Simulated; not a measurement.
Co2(CO)8 unbridged (Co₂C₈O₈). The state is a singlet with charge 0. Geometry r2SCAN-D4/def2-SVP.

```xyz
18

C     1.221   -0.225   -1.462
C     0.265    2.291   -1.451
C     2.314    1.371    0.412
C    -0.286    1.555    1.081
C    -1.689   -0.118   -0.903
C    -1.919   -1.082    1.602
C    -0.660   -2.581   -0.561
C     0.750   -1.211    1.280
Co    0.714    1.016   -0.290
Co   -0.716   -1.015    0.288
O     1.620   -0.952   -2.260
O     0.056    3.152   -2.180
O     3.345    1.673    0.815
O    -0.880    2.003    1.959
O    -2.395    0.382   -1.662
O    -2.708   -1.209    2.425
O    -0.688   -3.618   -1.051
O     1.652   -1.432    1.960
```

Single mean-field runs in def2-TZVP are fitted with def2-universal-jkfit. The restricted singlet is unstable towards broken spin symmetry in Hartree–Fock (as tested in another run); at PBE-D4/def2-SVP, PBE-D4/def2-TZVP, r2SCAN-D4/def2-TZVP, B97M-V/def2-TZVP and others this wasn't settled. Another isomer (singlet) lies 0.06 eV lower at PBE-D4/def2-SVP; other spin states weren't run for this one.

(1) Estimate the orbital energies around the gap (eV) with PBE-D4/def2-SVP, PBE-D4/def2-TZVP, r2SCAN-D4/def2-TZVP, B97M-V/def2-TZVP, PBE0-D4/def2-TZVP.

Results:

(1) 
| orbital | PBE-D4/def2-SVP | PBE-D4/def2-TZVP | r2SCAN-D4/def2-TZVP | B97M-V/def2-TZVP | PBE0-D4/def2-TZVP |
| --- | --- | --- | --- | --- | --- |
| HOMO−13 | -11.16 | -11.35 | -11.82 | -11.84 | -13.15 |
| HOMO−12 | -11.15 | -11.35 | -11.82 | -11.83 | -13.14 |
| HOMO−11 | -11.08 | -11.24 | -11.69 | -11.70 | -12.99 |
| HOMO−10 | -10.82 | -11.03 | -11.51 | -11.58 | -12.77 |
| HOMO−9 | -10.82 | -11.02 | -11.51 | -11.58 | -12.76 |
| HOMO−8 | -7.84 | -8.07 | -8.37 | -8.36 | -9.58 |
| HOMO−7 | -7.76 | -8.00 | -8.23 | -8.23 | -9.45 |
| HOMO−6 | -7.70 | -7.93 | -8.19 | -8.02 | -9.33 |
| HOMO−5 | -7.30 | -7.51 | -7.79 | -7.75 | -8.97 |
| HOMO−4 | -7.29 | -7.51 | -7.79 | -7.75 | -8.97 |
| HOMO−3 | -6.82 | -7.03 | -7.24 | -7.10 | -8.40 |
| HOMO−2 | -6.45 | -6.66 | -6.82 | -6.59 | -7.40 |
| HOMO−1 | -5.92 | -6.13 | -6.29 | -6.14 | -7.27 |
| HOMO | -5.91 | -6.12 | -6.29 | -6.13 | -7.26 |
| LUMO | -3.57 | -3.81 | -3.78 | -3.57 | -2.53 |
| LUMO+1 | -2.41 | -2.58 | -2.50 | -2.42 | -1.59 |
| LUMO+2 | -2.18 | -2.37 | -2.29 | -2.19 | -1.39 |
| LUMO+3 | -2.17 | -2.36 | -2.28 | -2.18 | -1.38 |
| LUMO+4 | -2.04 | -2.23 | -2.12 | -2.00 | -1.20 |
| LUMO+5 | -1.98 | -2.16 | -2.04 | -1.94 | -1.11 |

Wall-clock times with 18 atoms in the input: PBE-D4/def2-SVP single point, 2.4 s; PBE0-D4/def2-TZVP single point, 3.2 s; PBE-D4/def2-TZVP single point, 3.3 s; r2SCAN-D4/def2-TZVP single point, 3.7 s; B97M-V/def2-TZVP single point, 4.7 s. They ran on one NVIDIA H100 GPU, with 2 threads of AMD EPYC 7R13. Launch command: `dft run in.yaml --threads 2 --pin off --events-out ev --progress --plain --max-ram 22528MiB --backend cuda --devices 0, --max-vram 18GiB`. Each time covers all that its run computed. The hosts and some GPUs were shared, so the times are rough. The program was a development build.
